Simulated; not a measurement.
Consider the redistribution: `[CH3][Sn]([Cl])([Cl])[Cl]` + `N[Si](N)(O)F` → `[CH3][Sn]([OH])([Cl])[Cl]` + `N[Si](N)(F)Cl`.

Computed with an electronic-structure code on PBE0-D4/def2-TZVP structures; ΔE is electronic, products minus reactants. CCSD(T)/CBS adds triple-zeta CCSD(T) − MP2 to the extrapolated MP2 energy (def2 sets, frozen cores). def2 core potentials past Kr. For Sn outer-core shells are correlated without core-valence functions, which leaves a few kJ/mol of doubt a bond. Each species was taken in one conformer, which may not be the lowest.

`[CH3][Sn]([Cl])([Cl])[Cl]`:

```xyz
8

C    -0.548   -0.788   -0.805
Sn    0.376    0.542    0.553
Cl    1.420    2.296   -0.525
Cl   -1.141    1.471    2.025
Cl    1.988   -0.508    1.832
H    -1.306   -0.239   -1.362
H     0.214   -1.176   -1.479
H    -1.004   -1.598   -0.238
```

`N[Si](N)(O)F`:

Cartesian coordinates in Å:
```
N -0.159 1.293 -0.857
Si -0.061 0.075 0.302
N 0.985 -1.136 -0.258
O -1.625 -0.292 0.619
F 0.586 0.471 1.716
H 0.648 1.617 -1.358
H -0.931 1.936 -0.888
H 1.546 -1.676 0.378
H 0.824 -1.611 -1.129
H -1.813 -0.677 1.475
```

`[CH3][Sn]([OH])([Cl])[Cl]`:

Z-matrix (Å, degrees):
```
C
Sn 1 2.108
H 1 1.089 2 108.5
H 1 1.089 2 108.6 3 119.9
H 1 1.088 2 108.9 3 -120.0
O 2 1.943 1 109.9 3 -55.9
Cl 2 2.320 1 113.0 3 64.3
Cl 2 2.320 1 113.0 3 -176.1
H 6 0.961 2 113.8 1 -179.7
```

`N[Si](N)(F)Cl`:

Cartesian coordinates in Å:
```
N 1.124 0.824 -0.454
Si 0.175 -0.386 0.242
N -1.438 -0.152 -0.181
F 0.844 -1.747 -0.247
Cl 0.189 -0.524 2.291
H 0.896 1.794 -0.315
H 2.111 0.681 -0.590
H -1.710 0.004 -1.137
H -2.190 -0.493 0.392
```

```tsv
species	CCSD(T)/def2-TZVPP energy (Eh)
`[CH3][Sn]([Cl])([Cl])[Cl]`	-1632.82743
`N[Si](N)(O)F`	-576.49465
`[CH3][Sn]([OH])([Cl])[Cl]`	-1248.81184
`N[Si](N)(F)Cl`	-960.48467
```

Q: Work out ΔE.

A: ΔE = (-1248.81184) + (-960.48467) − (-1632.82743) − (-576.49465) = 0.02557 Eh = +67.1 kJ/mol. CCSD(T)/CBS gives +67.3 kJ/mol.

Q: What do rigid-rotor, harmonic-oscillator terms from PBE0-D4/def2-TZVP frequencies (298.15 K, 1 bar) make of the CCSD(T)/CBS value? (Best estimate.)

A: Computed: ΔZPE = -1.6 kJ/mol, ΔH = +66.1 kJ/mol, ΔS = 17 J/(mol·K), ΔG = +61.1 kJ/mol. Modes under 50 cm⁻¹ make the entropy rough.

Largest T1 diagnostic among the species: 0.012.

From r2SCAN to r2SCAN0 (25 % exact exchange), in def2-TZVPP and without D4, ΔE moves by +5.3 kJ/mol. Leaving LDA and LC-ωPBE aside and taking each functional with its dispersion term where it has one, the values, not all of them listed here, spread over 19.0 kJ/mol, from revPBE-D4 to BHLYP-D4. LDA lies +5.0 kJ/mol from PBE without D4. In def2-TZVPP, CCSD(T) changes the Hartree–Fock value by −14.9 kJ/mol (the triples alone add −2.7 kJ/mol) and MP2 changes it by −15.9 kJ/mol.

Wall times of runs on species here (8 to 10 atoms): revPBE-D4/def2-TZVPP single point (4 runs), 1.2 to 2.7 s each; PBE-D4/def2-TZVPP single point (4 runs), 1.4 to 3.2 s each; BHLYP-D4/def2-TZVPP single point (4 runs), 1.8 to 4.5 s each; LC-wPBE/def2-TZVPP single point, 3.3 s; CCSD(T)/def2-TZVPP single point (4 runs), 53 s to 4.7 min each; PBE0-D4/def2-TZVP vibrational analysis (4 runs), 78 s to 2.9 min each. They ran on 4 threads of various Arm Neoverse and Intel Xeon processors (where recorded). Some hosts were shared with other jobs. The program was a development build.
